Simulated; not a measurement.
Reactions of C2H7CdNS, SMILES `C[N](C)[Cd][SH]`.

Calculated with an electronic-structure code (gas phase, PBE0-D4/def2-TZVP geometries, no zero-point term in ΔE). CCSD(T)/CBS adds triple-zeta CCSD(T) − MP2 to the extrapolated MP2 energy (def2 sets, frozen cores). This one scheme is used for every species. Functionals use def2-TZVPP. Elements past krypton have def2 core potentials. For Cd, Ge outer-core shells are correlated without core-valence functions, which leaves a few kJ/mol of doubt a bond. Scalar relativity is left out up to krypton. Each species was taken in one conformer, which may not be the lowest.

| reaction | PBE-D4 (kcal/mol) | ωB97M-V (kcal/mol) | PBE0-D4 (kcal/mol) | ωB97X-V (kcal/mol) | CCSD(T)/CBS(def2) (kcal/mol) |
| --- | --- | --- | --- | --- | --- |
| `C[N](C)[Cd][SH]` + `O[Si]S` → `[SH][Cd][SH]` + `CN(C)[Si]O` | -28.4 | -31.4 | -30.9 | -31.2 | -31.4 |
| `C[N](C)[Cd][SH]` + `C[Si]F` → `[F][Cd][SH]` + `C[Si]N(C)C` | -5.3 | -3.5 | -5.0 | -4.2 | -4.1 |
| `C[N](C)[Cd][SH]` + `C[CH](C)[Al]([OH])[OH]` → `[OH][Cd][SH]` + `C[CH](C)[Al]([OH])[N](C)C` | 5.8 | 6.3 | 6.2 | 6.0 | 6.1 |
| `C[N](C)[Cd][SH]` + `C[N](C)[GeH]` → `C[N](C)[Cd][N](C)C` + `[SH][GeH]` | 21.6 | 23.7 | 23.1 | 23.7 | 25.2 |

Largest T1 diagnostic: 0.016, for `C[N](C)[GeH]`.

Wall times of runs on species here: PBE0-D4/def2-TZVP vibrational analysis (9 runs), 13 s to 3.1 min each. They ran on 2 to 4 threads of various AMD EPYC, Arm Neoverse and Intel Xeon processors (where recorded). Some shared hosts; development build.
